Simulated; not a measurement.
Reaction (substitution at a C–O bond): `COC1(F)CO1` + H₂Te → `FC1([TeH])CO1` + CH₃OH

Gas-phase electronic energies from the program, PBE0-D4/def2-TZVP geometries. CCSD(T)/CBS is the MP2 limit (def2-TZVPP, def2-QZVPP) plus CCSD(T) − MP2 in def2-TZVPP, frozen cores. This one scheme is used for every species. DFT in def2-TZVPP. B3LYP here is the variant with VWN-RPA as its local correlation; programs differ in this. def2 core potentials past Kr. For Te outer-core shells are correlated without core-valence functions, which leaves a few kJ/mol of doubt a bond. Each species was taken in one conformer, which may not be the lowest.

`COC1(F)CO1`:

```xyz
11

C     0.977   -0.696    1.275
O     0.153    0.374    0.823
C    -0.559    0.084   -0.278
F    -1.508   -0.854   -0.033
C    -0.778    1.051   -1.325
O     0.093   -0.103   -1.474
H     1.539   -0.310    2.123
H     0.371   -1.547    1.594
H     1.668   -1.006    0.487
H    -0.264    2.006   -1.284
H    -1.692    1.002   -1.907
```

H₂Te:

```xyz
3

Te   -0.332    0.576    0.403
H    -0.739   -0.992    0.059
H     1.071    0.416   -0.462
```

`FC1([TeH])CO1`:

Z-matrix (Å, degrees):
```
C
Te 1 2.138
C 1 1.455 2 122.4
F 1 1.353 2 112.6 3 149.7
O 1 1.372 2 119.6 3 -72.7
H 2 1.657 1 91.5 3 138.4
H 3 1.086 1 117.7 2 149.2
H 3 1.086 1 120.7 2 -6.7
```

CH₃OH:

```xyz
6

C     0.330    0.067   -0.115
O    -0.685   -0.608    0.592
H     1.266   -0.450    0.098
H     0.438    1.112    0.204
H     0.169    0.047   -1.200
H    -1.520   -0.168    0.420
```

CCSD(T)/CBS gives +5.0 kcal/mol.

Task: Another level gave +4.9 kcal/mol. Which?
A. SCS-MP2/def2-TZVPP
B. PBE-D4/def2-TZVPP
C. ωB97X-V/def2-TZVPP
D. B3LYP/def2-TZVPP

Result: B. PBE-D4 4.9, ωB97X-V 8.5, B3LYP 7.0, SCS-MP2/def2-TZVPP 5.9 kcal/mol.

Largest T1 diagnostic among the species: 0.012.

From PBE to PBE0 (25 % exact exchange), in def2-TZVPP and without D4, ΔE moves by +2.0 kcal/mol. In def2-TZVPP, CCSD(T) changes the Hartree–Fock value by −5.6 kcal/mol (the triples alone add −0.8 kcal/mol) and MP2 changes it by −7.9 kcal/mol.

CCSD(T)/CBS has its own doubt, a few kJ/mol and more with outer-core shells, so smaller differences from it don't rank the levels.

Wall times of runs on species here (3 to 11 atoms): PBE-D4/def2-TZVPP single point (4 runs), 0.3 to 2.3 s each on 2 to 4 threads; PBE0-D4/def2-TZVPP single point (4 runs), 0.25 to 2.7 s each on 2 to 4 threads; PBE0-D4/def2-TZVP relaxation (4 runs), 1.4 to 38 s each on 2 to 4 threads; MP2/def2-QZVPP single point (2 runs), 19 to 24 s each on 4 threads; CCSD(T)/def2-QZVPP single point (2 runs), 3 to 87 s each on 2 threads; CCSD(T)/def2-TZVPP single point (4 runs), 0.75 s to 4.1 min each on 2 to 4 threads. They ran on Arm Neoverse V1 or Arm Neoverse V2 (where recorded). Some hosts were shared with other jobs. The program was a development build.
